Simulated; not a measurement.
C3H4Se can be A, `C#C[Se]C`, or B, `C#CC[SeH]`.

Gas-phase electronic energies from the program, PBE0-D4/def2-TZVP geometries. CBS: MP2 limit from def2 TZ/QZ plus the TZ coupled-cluster correction, frozen cores. DFT in def2-TZVPP. B3LYP here is the variant with VWN-RPA as its local correlation; programs differ in this. For Se outer-core shells are correlated without core-valence functions, which leaves a few kJ/mol of doubt a bond. Scalar relativity is left out up to krypton. Each species was taken in one conformer, which may not be the lowest.

Problem. Which isomer does CCSD(T)/CBS put lower? Give the gap. (Estimate.)

Solution. The program gave: B, by 0.4 kcal/mol. So small a gap doesn't settle the order.

Problem. Give E(B) − E(A) in kcal/mol with BLYP-D4, LDA (SPW92), PBE-D4, CCSD(T)/def2-TZVPP, B3LYP-D4, PBE0-D4, MP2/def2-TZVPP. (Estimate.)

Solution. The program gave: BLYP-D4 -0.2, LDA (SPW92) -1.8, PBE-D4 -0.1, CCSD(T)/def2-TZVPP 0.0, B3LYP-D4 -0.7, PBE0-D4 -0.7, MP2/def2-TZVPP 0.8. The order is the other way round with MP2/def2-TZVPP.

Problem. Does the order hold for the free energy at 298.15 K (harmonic terms from PBE0-D4)? (Best estimate.)

Solution. The program gave: Yes: G(B) − G(A) = -1.4 kcal/mol, for one conformer each.

Largest T1 diagnostic: 0.011.

From BLYP to BHLYP (50 % exact exchange), in def2-TZVPP and without D4, E(B) − E(A) moves by −1.2 kcal/mol. At CCSD(T), def2-SVP lies −2.4 kcal/mol from the extrapolated value and def2-TZVPP +0.4 kcal/mol.

Wall-clock times of runs on species here (8 atoms): BLYP-D4/def2-TZVPP single point (2 runs), 2.4 to 2.6 s each; PBE0-D4/def2-TZVPP single point (2 runs), 3.5 to 3.7 s each; PBE0-D4/def2-TZVP relaxation (2 runs), 24 to 28 s each; PBE0-D4/def2-TZVP vibrational analysis (2 runs), 2.3 to 2.4 min each. They ran on 2 threads of Arm Neoverse V1. The hosts were shared, so the times are rough. The program was a development build.
